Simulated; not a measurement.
Values are calculated unless marked as measured or tabulated.
All-electron atom: the gold ion Au4+ in [Kr] 4d10 4f14 5s1 5p6 5d7 6d1 (not the ground configuration).

Level of theory: scalar-relativistic Kohn-Sham, XLYP, spin-unpolarised, spherical densities, finite nucleus; Fermi nuclear charge, rms radius 5.4371 fm (a radial shooting solver on a logarithmic mesh with Libxc functionals).

Energy parts (eV):
| part | energy |
|---|---|
| total | -517024.49 |
| kinetic | 578179.95 |
| electron-nucleus | -1281365.82 |
| Hartree | 196005.90 |
| exchange-correlation | -9844.52 |

Orbitals (lengths in bohr, moments of r in powers of bohr):
orbital  occ.  eigenvalue (eV)      <r>
1s          2        -80821.67  0.01687
2s          2        -14316.06  0.07113
2p          6        -12389.79  0.06424
3s          2        -3429.311   0.1839
3p          6        -2870.303   0.1851
3d         10        -2271.976   0.1677
4s          2        -795.6597   0.4070
4p          6        -612.2474   0.4334
4d         10        -391.7009   0.4580
5s          1        -171.3143   0.9134
4f         14        -146.6969   0.4957
5p          6        -121.1529    1.039
5d          7         -63.0420    1.332
6s          0         -49.4667    2.087
6p          0         -37.5493    2.470
6d          1         -23.9828    3.324

The highest occupied level is 6d at -23.983 eV. The configuration is held as typed, so some empty levels lie below it. The density falls to 0.001 e/bohr^3 at r = 4.25 bohr. Summed over all electrons, <r^2> = 43.68 bohr^2, which gives a Langevin (diamagnetic) susceptibility term of -34.6 x 10^-6 cm^3/mol. The electron density at the nucleus is 2.302e+06 e/bohr^3 (large components only).

The run behind this took 0.18 s (wall time) on one thread (processor not recorded).
